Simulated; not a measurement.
A set of 12 reactions (substitution), with CCSD(T)/CBS values in kJ/mol:

| reaction | ΔE |
| --- | --- |
| `[AlH2][CH2][AlH2]` + HCl → `[AlH2][CH2]Cl` + `[AlH3]` | 107.2 |
| `CCCS` + NH₃ → `CCCN` + H₂S | 27.4 |
| `C#CCCS` + H₂Te → `SC[TeH]` + `C#CC` | -1.8 |
| `Cc1ccc[se]1` + `O[Si](F)(F)F` → `CO[Si](F)(F)F` + `c1cc[se]c1` | 66.9 |
| `OC/C=C/Cl` + `[OH][SnH3]` → `OC[O][SnH3]` + `C=CCl` | 28.3 |
| `C[CH2][Ga]([OH])[F]` + H–F → `CCF` + `[OH][GaH][F]` | 74.5 |
| `CCOCCF` + H–F → `CCOCF` + `CF` | 28.1 |
| `COC(=O)CCO` + `OBS` → `OBSCO` + `COC(C)=O` | 17.1 |
| `C[S][Ge][NH2]` + `C[Si](N)(O)Cl` → `CO[Si](C)(N)Cl` + `[NH2][Ge][SH]` | 40.2 |
| `CC#[C][SnH3]` + `[SH][GeH3]` → `CC#C[S][GeH3]` + `[SnH4]` | 58.8 |
| `CCOCCF` + H–F → `FCCOCF` + CH₄ | 13.1 |
| `CC(=O)O[Si](F)(Cl)Cl` + `OBCl` → `CC(=O)OBCl` + `O[Si](F)(Cl)Cl` | 16.9 |

Program: an electronic-structure code. Geometries: PBE0-D4/def2-TZVP. ΔE: electronic, gas phase. CCSD(T)/CBS adds triple-zeta CCSD(T) − MP2 to the extrapolated MP2 energy (def2 sets, frozen cores). This one scheme is used for every species. Functionals use def2-TZVPP. B3LYP here is the variant with VWN-RPA as its local correlation; programs differ in this. def2 core potentials past Kr. For Ga, Ge, Se, Sn, Te outer-core shells are correlated without core-valence functions, which leaves a few kJ/mol of doubt a bond. Scalar relativity is left out up to krypton. One conformer a species, not always the lowest.

(1) Give the mean, mean absolute and largest difference (level minus CCSD(T)/CBS, kJ/mol) for: r2SCAN-D4, B3LYP-D4, ωB97M-V, B2PLYP, PBE, PBE0, HF/def2-TZVPP, MP2/def2-TZVPP, CCSD(T)/def2-TZVPP, MP2/def2-QZVPP, SCS-MP2/def2-QZVPP, HF/CBS(def2), MP2/CBS(def2), CCSD/CBS(def2). (Estimate.)

The largest T1 diagnostic in the set is 0.015, for `[OH][GaH][F]` (customary mark 0.02).

CCSD(T)/CBS is a level of theory with its own doubt, and the functionals carry their triple-zeta basis error, so these figures describe this set and don't rank the functionals.

Answers

(1) The program gave:
```csv
level,mean,mean absolute,largest
r2SCAN-D4,-5.9,7.4,-19.2
B3LYP-D4,-8.1,8.6,-19.4
ωB97M-V,-4.8,6.1,-18.2
B2PLYP,-6.3,6.5,-18.5
PBE,-7.9,8.1,-22.4
PBE0,-5.5,6.1,-17.7
HF/def2-TZVPP,-11.8,14.8,-42.0
MP2/def2-TZVPP,2.4,2.8,6.6
CCSD(T)/def2-TZVPP,-1.4,3.6,-7.9
MP2/def2-QZVPP,3.1,4.2,7.9
SCS-MP2/def2-QZVPP,-1.0,1.4,-4.8
HF/CBS(def2),-11.9,14.9,-43.3
MP2/CBS(def2),3.8,5.5,11.6
CCSD/CBS(def2),-0.7,1.5,-3.3
```

Wall times of runs on species here (2 to 15 atoms): PBE0-D4/def2-TZVPP single point (45 runs), 0.15 to 8.5 s each on 2 to 8 threads, plus one NVIDIA H100 GPU for 4 of the runs; B97M-V/def2-TZVPP single point (36 runs), 0.45 to 32 s each on 2 to 8 threads, plus one NVIDIA H100 GPU for 2 of the runs; MP2/def2-QZVPP single point (31 runs), 4.2 to 31 s each on 2 to 8 threads, plus one NVIDIA H100 GPU for 4 of the runs; PBE0-D4/def2-TZVP vibrational analysis (36 runs), 1.2 s to 2.9 min each on 2 to 8 threads, plus one NVIDIA H100 GPU for 2 of the runs. They ran on various AMD EPYC, Arm Neoverse and Intel Xeon processors (where recorded). Some hosts and some GPUs were shared, and the program was a development build.
